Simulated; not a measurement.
Species: Cm9+. Configuration: [Hg] 5f2 6p5 (not the ground configuration).

All-electron calculation, scalar-relativistic Kohn-Sham, PBE, spin-polarised, spherical densities, finite nucleus; open shells are filled with parallel spins first (spin-orbit coupling, left out, can overturn this in heavy ions); Fermi nuclear charge, rms radius 5.8153 fm. Program: a radial shooting solver on a logarithmic mesh with Libxc functionals.

Energy parts (hartree):
part                       energy
total                 -31179.6041
kinetic                37314.8897
electron-nucleus      -79051.1937
Hartree                11060.8032
exchange-correlation    -504.1033

Orbitals (lengths in bohr, moments of r in powers of bohr; <r^-3> diverges for s and p1/2):
orbital,occ.,eigenvalue (hartree),<r^-3>
1s up,1,-4734.974,-
1s down,1,-4734.971,-
2s up,1,-904.5503,-
2s down,1,-904.5487,-
2p up,3,-741.2407,57040
2p down,3,-741.2384,57040
3s up,1,-235.6476,-
3s down,1,-235.6337,-
3p up,3,-190.7524,14070
3p down,3,-190.7376,14070
3d up,5,-154.2129,1502
3d down,5,-154.2010,1502
4s up,1,-65.55266,-
4s down,1,-65.54243,-
4p up,3,-50.89679,3789
4p down,3,-50.88777,3788
4d up,5,-36.99791,372.0
4d down,5,-36.98785,372.0
4f up,7,-22.60634,84.79
4f down,7,-22.59168,84.80
5s up,1,-18.95364,-
5s down,1,-18.90785,-
5p up,3,-14.27888,960.4
5p down,3,-14.22225,964.2
5d up,5,-9.54531,80.92
5d down,5,-9.47779,81.37
6s up,1,-6.61303,-
6s down,1,-6.52857,-
6p up,3,-5.21197,232.5
6p down,2,-5.13585,229.5
5f up,2,-5.05012,12.14
5f down,0,-4.97119,12.22

The highest occupied level is 5f up at -137.42 eV. The electron density at the nucleus is 9.652e+06 e/bohr^3 (large components only). The spin density at the nucleus is -26.26 e/bohr^3 (1s -3.19, 2s -0.20, 3s -8.51, 4s 9.80, 5s -33.87, 6s 9.71). Summed over all electrons, <r^2> = 32.14 bohr^2, which gives a Langevin (diamagnetic) susceptibility term of -25.5 x 10^-6 cm^3/mol. Spin moment in Bohr magnetons: 3. The density falls to 0.001 e/bohr^3 at r = 2.80 bohr.

Cost: the calculation behind this took 0.33 s of wall time on one thread (processor not recorded).
